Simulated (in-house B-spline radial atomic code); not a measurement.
Successive ionisation energies of nobelium; each step leads to the configuration of the next row (after the last: [Ne] 3s2 3p1/2(2) 3p3/2(1)). Dirac energy differences include first-order Breit, QED and recoil terms. NIST's values go from ground level to ground level; the uncertainty of those that are theory runs from under 0.1 % in few-electron ions to several per cent in heavy many-electron ones. Computed with a radial B-spline atomic code at the basis-set limit: Dirac-Hartree-Fock, jj configuration that fills j = l - 1/2 first, finite nuclei.

A number in brackets counts the electrons of a j subshell.

| ion | configuration | ionisation energy (eV) | tabulated value (eV) | computed minus tabulated (eV) | highest orbital | largest mean radius (bohr) |
| --- | --- | --- | --- | --- | --- | --- |
| No78+ | [Ar] 3d3/2(4) 3d5/2(2) | 10460.7 | 10470 | -9 | 3d5/2 | 0.13125 |
| No79+ | [Ar] 3d3/2(4) 3d5/2(1) | 10660.8 | 10660 | 1 | 3d5/2 | 0.13074 |
| No80+ | [Ar] 3d3/2(4) | 11200.2 | 11200 | 0 | 3d3/2 | 0.13022 |
| No81+ | [Ar] 3d3/2(3) | 11411.6 | 11410 | 2 | 3d3/2 | 0.12965 |
| No82+ | [Ar] 3d3/2(2) | 11624.7 | 11630 | -5 | 3d3/2 | 0.12909 |
| No83+ | [Ar] 3d3/2(1) | 11839.5 | 11840 | 0 | 3d3/2 | 0.12852 |
| No84+ | [Ne] 3s2 3p6 | 12421.2 | 12420 | 1 | 3p3/2 | 0.12796 |
| No85+ | [Ne] 3s2 3p1/2(2) 3p3/2(3) | 12605.1 | 12600 | 5 | 3p3/2 | 0.12747 |
| No86+ | [Ne] 3s2 3p1/2(2) 3p3/2(2) | 12790.1 | 12800 | -10 | 3p3/2 | 0.12702 |

Time and hardware: 10 timed runs behind this needed 0.15 to 0.3 s of wall time each (median 0.25 s), on one thread (processor not recorded).
